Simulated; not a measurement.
Values are calculated unless marked as measured or tabulated.
Species: Re2.5+. Configuration: [Xe] 4f14 5d(up 4.25, down 0.25) (fractional occupations, a model configuration).

Code: a radial shooting solver on a logarithmic mesh with Libxc functionals. Model: scalar-relativistic Kohn-Sham, PBE, spin-polarised, spherical densities, finite nucleus; Fermi nuclear charge, rms radius 5.3698 fm.

Energy parts (eV):
| part | energy |
|---|---|
| total | -454107.92 |
| kinetic | 501628.97 |
| electron-nucleus | -1122282.01 |
| Hartree | 175520.75 |
| exchange-correlation | -8975.63 |

Orbitals (lengths in bohr, moments of r in powers of bohr; <r^-3> diverges for s and p1/2; r(90%) holds 90 % of the orbital's charge):
orbital  occ.  eigenvalue (eV)  r(90%)  <r^-3>
1s up       1        -71659.45  0.0329       -
1s down     1        -71659.46  0.0329       -
2s up       1        -12444.17   0.118       -
2s down     1        -12443.95   0.118       -
2p up       3        -10865.48   0.111   20800
2p down     3        -10865.31   0.111   20800
3s up       1        -2898.653   0.289       -
3s down     1        -2898.592   0.289       -
3p up       3        -2432.924   0.296    4663
3p down     3        -2432.853   0.296    4663
3d up       5        -1904.231   0.278   595.4
3d down     5        -1904.088   0.278   595.3
4s up       1        -623.0573   0.632       -
4s down     1        -622.8652   0.632       -
4p up       3        -470.2351   0.681    1091
4p down     3        -470.0585   0.681    1090
4d up       5        -278.2954   0.749   119.7
4d down     5        -278.0865   0.748   119.7
4f up       7         -65.3526   0.959   20.91
4f down     7         -64.9342   0.949   21.05
5s up       1        -108.8801    1.49       -
5s down     1        -106.9819    1.48       -
5p up       3         -70.8614    1.76   161.8
5p down     3         -68.3619    1.74   166.8
5d up    4.25         -28.2538    2.61   9.395
5d down  0.25         -25.2418    2.68   9.441

The highest occupied level is 5d down at -25.242 eV. The spin density at the nucleus is -21.02 e/bohr^3 (1s -0.11, 2s -1.66, 3s 0.18, 4s 1.87, 5s -21.30).

Cost: the calculation behind this took 0.37 s (wall time) on one thread of Arm Neoverse N1. The host was shared with other jobs.
